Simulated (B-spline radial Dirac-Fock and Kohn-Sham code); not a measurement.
**Photoemission from Cf²⁺ at 1000 eV, detector at θ = 54.7°, φ = 0°**

System: californium as Cf²⁺, configuration 1s2 2s2 2p6 3s2 3p6 3d10 4s2 4p6 4d10 4f14 5s2 5p6 5d10 5f10 6s2 6p6. These are calculated numbers from a radial finite-basis atomic code; the model is Dirac-Hartree-Slater photoionisation with a Latter tail; cross sections with all multipoles, angular parameters from the dipole term and its interference with E2. Thresholds are orbital energies of the model. For linearly polarised light dσ/dΩ = σ/(4π) [1 + β P₂(cos θ) + (δ + γ cos²θ) sin θ cos φ], with θ from the polarisation vector and φ the angle between the beam and the projection of the electron momentum on the plane normal to the polarisation. The dipole factor is 1 + βP₂ and the non-dipole term is the rest of the bracket. Open shells are filled statistically over j.

```
subshell  threshold (eV)  σ (kb)      β      γ       δ  dipole factor  non-dipole term  dσ/dΩ (kb/sr)
   4d5/2           940.6     353  -0.22  -0.03  -0.063          1.000           -0.059           26.4
   4f5/2           562.1    1030   0.49  -0.06   0.004          1.000           -0.012           80.8
   4f7/2           545.2    1340   0.53  -0.06   0.006          1.000           -0.012            105
      5s           426.6    18.3   1.19   0.61   0.008          1.001           +0.174           1.71
   5p1/2           352.9    13.1   0.53   0.45   0.044          1.000           +0.158           1.21
   5p3/2           266.4    65.0   0.82   0.31   0.035          1.001           +0.114           5.77
   5d3/2           157.3    65.2   0.54   0.24   0.036          1.000           +0.093           5.68
   5d5/2           144.3     102   0.96   0.25   0.020          1.001           +0.084           8.80
   5f5/2           25.42    61.4   0.88  -0.03   0.013          1.001           +0.004           4.91
   5f7/2           23.61    77.6   0.92  -0.03   0.016          1.001           +0.004           6.20
      6s           75.76    4.45   1.33   0.61   0.004          1.001           +0.169          0.414
   6p1/2           53.63    2.78   0.85   0.59   0.007          1.001           +0.168          0.259
   6p3/2           39.79    10.5   0.98   0.34   0.016          1.001           +0.105          0.922
```
